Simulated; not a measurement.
Candidate structures and what became of them. C2H4OSi, drawn as OC1=C[SiH2]1. Multiplicity 1 throughout.

Atoms are numbered as in this geometry, which each start damages in one way:

```xyz
8

O      1.7103    -1.0029     0.0122
C      0.5335    -0.2670     0.0191
C     -0.1252     0.9912     0.3057
Si    -1.1571    -0.2390    -0.3148
H      2.5738    -0.5803     0.3287
H     -0.0408     2.0084     0.6627
H     -1.4985    -0.0459    -1.7319
H     -1.9959    -0.8645     0.7182
```
Charge 0, spin multiplicity 1.

Level of theory: PBE/def2-TZVP, restricted as run.

|  | start | first stationary point | final structure | point group | ΔE (kcal/mol) |
|---|---|---|---|---|---|
| A | all coordinates scaled by 0.85 | minimum | same bonds | Cs | 31.6 |
| B | all coordinates scaled by 1.20 | minimum | same bonds | Cs | 31.6 |
| C | H5 moved onto C2 | minimum | O=C=C[SiH3] | Cs | 0.0 |
| D | positions of O1 and C3 exchanged | minimum | C#C[SiH2]O | Cs | 0.4 |
| E | all coordinates scaled by 1.40 | minimum | same bonds | Cs | 31.6 |
| F | bond Si4-H8 stretched by 0.9 A | minimum | same bonds | Cs | 31.6 |

ΔE is the electronic energy of the final structure above the lowest one found. Bonds are judged by distance (1.2 times the sum of covalent radii, 1.32 for bridging hydrogen, 1.5 where pieces are held stiffly; atoms across a flat four-ring of two O, N, S or halogen bridges, and doubly bridged s-block atoms, are not joined). These are local relaxations, not a global search.
